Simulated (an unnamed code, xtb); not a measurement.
One start, two levels: C3H9SiTe (intended: SMILES C[Si](C)(C)[Te]), bond Si2-Te5 stretched by 0.9 A.

```xyz
14

C     -1.7597    -0.2668     0.3364
Si     0.0392     0.3421     0.1846
C      0.4713     0.5353    -1.6600
C      1.2020    -0.9352     0.9839
Te     0.4468     3.3551     1.7081
H     -1.9064    -1.2149    -0.1723
H     -2.0390    -0.4057     1.3766
H     -2.4495     0.4527    -0.0964
H     -0.0403     1.3941    -2.0903
H      1.5407     0.6796    -1.7964
H      0.1739    -0.3454    -2.2266
H      1.1341    -1.8979     0.4855
H      2.2361    -0.6064     0.9366
H      0.9507    -1.0860     2.0304
```
Charge 0, spin multiplicity 2.

With GFN2-xTB (xtb 6.7.1) the first stationary point (minimum) lies 36.7 kcal/mol below the start; the intended bonds are there; point group C3v.

Task: What does PBE0/def2-TZVP with def2 ECPs, unrestricted (unnamed code) give from the same start?

Result: The same connectivity: the first stationary point (minimum) lies 36.6 kcal/mol below the start; the intended bonds are there; point group Cs.
Bonds (Å): C1–Si2 1.873, C1–H6 1.095, C1–H7 1.092, C1–H8 1.092, Si2–C3 1.876, Si2–C4 1.873, Si2–Te5 2.516, C3–H9 1.092, C3–H10 1.092, C3–H11 1.095, C4–H12 1.095, C4–H13 1.092, C4–H14 1.092; angles (°): Si2–C1–H6 110.2, Si2–C1–H7 111.2, Si2–C1–H8 111.0, H6–C1–H7 107.9, H6–C1–H8 108.4, H7–C1–H8 107.9, C1–Si2–C3 110.6, C1–Si2–C4 110.1, C1–Si2–Te5 109.9, C3–Si2–C4 110.6, C3–Si2–Te5 105.6, C4–Si2–Te5 109.9, Si2–C3–H9 111.5, Si2–C3–H10 111.5 (the first ones only). Spin–orbit coupling is left out, which matters for heavy atoms.
GFN2-xTB: This xTB method has no spin polarisation; the multiplicity only sets the occupations.
PBE0: <S²> = 0.75. Bonds are judged by distance (1.2 times the sum of covalent radii, 1.32 for bridging hydrogen, 1.5 where pieces are held stiffly; atoms across a flat four-ring of two O, N, S or halogen bridges, and doubly bridged s-block atoms, are not joined).
